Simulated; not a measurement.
All-electron atom: U in [Rn] 5f3 6d1 7s2.

Calculated with a radial shooting solver on a logarithmic mesh with Libxc functionals: Dirac Kohn-Sham, PBE, spin-unpolarised, spherical densities, finite nucleus; open shells are shared between the two j in proportion to 2j + 1; Fermi nuclear charge, rms radius 5.8571 fm.

Energy parts (eV):
total: -763683.65
kinetic: 933784.31
electron-nucleus: -1969406.30
Hartree: 284955.53
exchange-correlation: -13017.20

Orbitals (lengths in bohr, moments of r in powers of bohr; r(max) is where P^2 peaks):
orbital,occ.,eigenvalue (eV),r(max),<1/r>,<r>
1s1/2,2,-115645.5,0.008131,122.4,0.01366
2s1/2,2,-21600.04,0.04858,30.96,0.05655
2p1/2,2,-20850.88,0.03464,30.95,0.04577
2p3/2,4,-17024.21,0.04357,22.79,0.05599
3s1/2,2,-5452.561,0.1371,11.27,0.1472
3p1/2,2,-5106.808,0.1268,11.19,0.1382
3p3/2,4,-4225.188,0.1446,9.030,0.1566
3d3/2,4,-3669.151,0.1112,8.934,0.1351
3d5/2,6,-3490.210,0.1159,8.498,0.1405
4s1/2,2,-1389.088,0.3051,4.831,0.3201
4p1/2,2,-1232.307,0.3009,4.724,0.3183
4p3/2,4,-1002.490,0.3354,3.983,0.3548
4d3/2,4,-750.5223,0.3232,3.802,0.3516
4d5/2,6,-708.2367,0.3331,3.650,0.3626
4f5/2,6,-377.1960,0.2835,3.382,0.3521
4f7/2,8,-366.1815,0.2878,3.325,0.3575
5s1/2,2,-308.3069,0.6346,2.142,0.6682
5p1/2,2,-247.3320,0.6529,2.031,0.6950
5p3/2,4,-193.0308,0.7246,1.757,0.7740
5d3/2,4,-103.3171,0.7839,1.534,0.8681
5d5/2,6,-95.2599,0.8075,1.477,0.8962
5f5/2,1.28571,-3.7138,1.053,0.9203,1.477
5f7/2,1.71429,-2.8841,1.074,0.8917,1.534
6s1/2,2,-47.5092,1.353,0.9027,1.476
6p1/2,2,-29.9045,1.477,0.7980,1.651
6p3/2,4,-21.0499,1.671,0.6821,1.893
6d3/2,0.4,-2.6423,2.341,0.4130,3.160
6d5/2,0.6,-2.1510,2.473,0.3854,3.388
7s1/2,2,-4.2357,3.493,0.3083,4.071
7p1/2,0,-1.5954,4.439,0.2303,5.415
7p3/2,0,-1.0279,5.181,0.1946,6.379

The highest occupied level is 6d5/2 at -2.151 eV. For comparison, the ionisation energy in NIST's Atomic Spectra Database is 6.194 eV (measured). In exact Kohn-Sham theory the highest level is minus the ionisation energy, but local and semilocal functionals leave it too shallow, through self-interaction and a potential that decays too fast; potentials with the right tail come closer. Summed over all electrons, <r^2> = 105.2 bohr^2, which gives a Langevin (diamagnetic) susceptibility term of -83.3 x 10^-6 cm^3/mol.

Beside tabulated values, note that spin-unpolarised runs miss the spin-polarisation part of the exchange energy of open shells.

The calculation behind this took 0.26 s of wall time on one thread (processor not recorded).
